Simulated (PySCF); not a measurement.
Gas-phase reaction: 2 InCH3 + 2 C4H10 (n-butane) = 2 In(CH3)3 + C4H8 (1-butene)

Computed with PySCF and rigid-rotor harmonic-oscillator thermochemistry at 1 bar. S°(298 K) at PBE0/def2-TZVP differs from the NASA 1993 table for C4H10 (n-butane) (-9 J/mol/K), C4H8 (1-butene) (-15 J/mol/K); whether the harmonic model or the table's entry is off was not settled. † marks an energy on the PBE0/def2-TZVP geometry and frequencies. MP2 freezes the core. All species are closed-shell singlets. B3LYP is the form with VWN-RPA correlation. In: scalar-relativistic def2 core potential, no spin-orbit coupling. Methyl groups turn as free rotors in In(CH3)3. InCH3: computed as isolated molecules; such fragments, hydroxides, amides, oligomers or adducts are transient or little studied in the gas. MP2 isn't extrapolated to the basis-set limit; its ΔH°(298 K) is 118.0 kJ in def2-SVP and 72.6 kJ in def2-TZVPP. The harmonic model lacks anharmonicity and excited electronic states, which grow with temperature; levels with a mode under 35 cm⁻¹ are left out. Internal rotation in C4H10 (n-butane), C4H8 (1-butene) is treated as a harmonic vibration of one conformer, which makes the entropy rough. Soft modes under 120 cm⁻¹ make the harmonic entropy rough for In(CH3)3.

ΔH° and ΔS° at 298 K: B3LYP/def2-TZVP† 129 kJ, -85 J/K; BLYP/def2-TZVP† 129 kJ, -85 J/K; M06-2X/def2-TZVP† 91 kJ, -85 J/K; MP2/def2-SVP† 118 kJ, -85 J/K; MP2/def2-TZVPP† 73 kJ, -85 J/K.

Problem. With the heat capacities included, give log10 K (1 bar) at 1000, 1200, 1800, 2000, 2500 K from B3LYP/def2-TZVP†, BLYP/def2-TZVP†, M06-2X/def2-TZVP†, MP2/def2-SVP†, MP2/def2-TZVPP†.

Solution. 
| T (K) | B3LYP/def2-TZVP† | BLYP/def2-TZVP† | M06-2X/def2-TZVP† | MP2/def2-SVP† | MP2/def2-TZVPP† |
|---|---|---|---|---|---|
| 1000 | -10.6 | -10.6 | -8.6 | -10.0 | -7.7 |
| 1200 | -9.4 | -9.4 | -7.7 | -8.9 | -6.9 |
| 1800 | -7.4 | -7.4 | -6.3 | -7.1 | -5.8 |
| 2000 | -7.0 | -7.0 | -6.0 | -6.7 | -5.5 |
| 2500 | -6.3 | -6.3 | -5.5 | -6.1 | -5.1 |
